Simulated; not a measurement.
Values are calculated unless marked as measured or tabulated.
Task: Code: a radial shooting solver on a logarithmic mesh with Libxc functionals. Model: scalar-relativistic Kohn-Sham, LB94 model potential, spin-polarised, spherical densities, finite nucleus; open shells are filled with parallel spins first (spin-orbit coupling, left out, can overturn this in heavy ions); Fermi nuclear charge, rms radius of each element as measured or else 0.836 A^(1/3) + 0.57 fm. Response by self-consistent Sternheimer equations with the Hartree and adiabatic LDA kernel, the relativistic mass of each level held fixed and spin-orbit coupling left out. For heavy and open-shell atoms this level of theory can miss by tens of per cent. Rank S, I+, No3+, Pu, Md+, C+, Zn3+, Gd2+ (NIST ground configurations) by static dipole polarisability, largest first.

Result: Pu 107.9, Md+ 34.44, S 19.94, I+ 19.58, Gd2+ 11.32, No3+ 6.076, C+ 6.046, Zn3+ 1.466 bohr^3.

Cost: 8 timed runs behind this took 0.22 to 3 s of wall time each (median 2 s), on one thread (processor not recorded).
